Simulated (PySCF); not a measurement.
Ground-state electric properties of a mixed set of molecules.

All values: CAM-B3LYP/def2-SVPD (PySCF) at GFN2-xTB geometries, gas phase, one conformer each. Core orbitals are frozen in the response; Δα² is half the sum of the squared differences of the principal polarisabilities.

Question: Rank by dipole moment, highest first.
A. `C1(O[C@@H](C)CC=1)Cl`
B. `[CH3:1][CH2:2]/[CH:3]=[CH:4]\[CH2:5][Cl:6]` with C1–C2–C3–C4 144°, C3–C4–C5–Cl6 80°
C. `[CH3:1][c:2]1[p:3][cH:4][s:5][c:6]1[CH:7]=[O:8]` with S5–C6–C7–O8 180°
D. `[SiH3:1][S:2][C:3]1=[CH:4][CH:5]=[CH:6][SiH2:7]1` with Si1–S2–C3–C4 0°
E. `C1=C[SiH2]SC=C[SiH2]1`
F. `[CH3:1][C:2]([CH3:3])([CH3:4])[C:5](=[O:6])[OH:7]` with C2–C5–O7–H 180°

Answer: A (2.60 D), C (2.44 D), B (2.06 D), F (1.86 D), E (1.60 D), D (1.28 D).

Question: Rank by HOMO–LUMO gap, lowest first.
A. `S1[SiH2]C=C[SiH2]C=C1`
B. `C=C[C@@H](C)CCl`
C. `C#CC#CC`
D. `CC/C=C\CCl`
E. `CC(C)(C)C(=O)O`
F. `ClC1=CC[C@H](C)O1`

Answer: A (8.19 eV), F (8.94 eV), C (9.10 eV), D (9.29 eV), B (10.03 eV), E (10.42 eV).

All values together:

```tsv
SMILES	formula	μ (D)	HOMO (eV)	LUMO (eV)	α (Å³)	Δα (Å³)	electrons	α per electron (Å³)
C#CC#CC	C5H4	1.30	-8.42	0.68	9.30	10.87	34	0.274
CC(C)(C)C(=O)O	C5H10O2	1.86	-9.47	0.95	9.98	1.28	56	0.178
C=C[C@@H](C)CCl	C5H9Cl	1.93	-9.11	0.92	11.25	4.26	56	0.201
CC/C=C\CCl	C5H9Cl	2.06	-8.74	0.55	11.34	4.41	56	0.203
Cc1pcsc1C=O	C5H5OPS	2.44	-8.49	-1.30	15.43	8.98	74	0.209
C/C=C(/Cl)CC	C5H9Cl	2.10	-8.20	1.14	11.24	4.25	56	0.201
[SiH3]SC1=CC=C[SiH2]1	C4H8SSi2	1.28	-7.19	-0.49	17.88	9.57	76	0.235
C1=C[SiH2]SC=C[SiH2]1	C4H8SSi2	1.60	-8.32	-0.13	16.84	5.96	76	0.222
C[C@H]1CC=C(Cl)O1	C5H7ClO	2.60	-7.70	1.24	11.03	4.25	62	0.178
```

Conformers: `[CH3:1][C:2]([CH3:3])([CH3:4])[C:5](=[O:6])[OH:7]` with C2–C5–O7–H 180°; `[CH2:1]=[CH:2][C@@H:3]([CH3:4])[CH2:5][Cl:6]` with C1–C2–C3–C4 120°, C2–C3–C5–Cl6 174°; `[CH3:1][CH2:2]/[CH:3]=[CH:4]\[CH2:5][Cl:6]` with C1–C2–C3–C4 144°, C3–C4–C5–Cl6 80°; `[CH3:1][c:2]1[p:3][cH:4][s:5][c:6]1[CH:7]=[O:8]` with S5–C6–C7–O8 180°; `[CH3:1]/[CH:2]=[C:3](/[Cl:4])[CH2:5][CH3:6]` with C2–C3–C5–C6 -96°; `[SiH3:1][S:2][C:3]1=[CH:4][CH:5]=[CH:6][SiH2:7]1` with Si1–S2–C3–C4 0°.

How closely does the mean polarisability follow the number of electrons in this set?

The correlation coefficient is 0.89; α per electron runs from 0.178 to 0.274 Å³.

Cost: 9 timed runs behind this (TDDFT CAM-B3LYP/def2-SVPD; inputs of 9 to 17 atoms) took 11 s to 2.1 min of wall time each (median 44 s), on one thread of various Arm Neoverse and Intel Xeon processors (where recorded). Some hosts were shared with other jobs, which can slow a run.
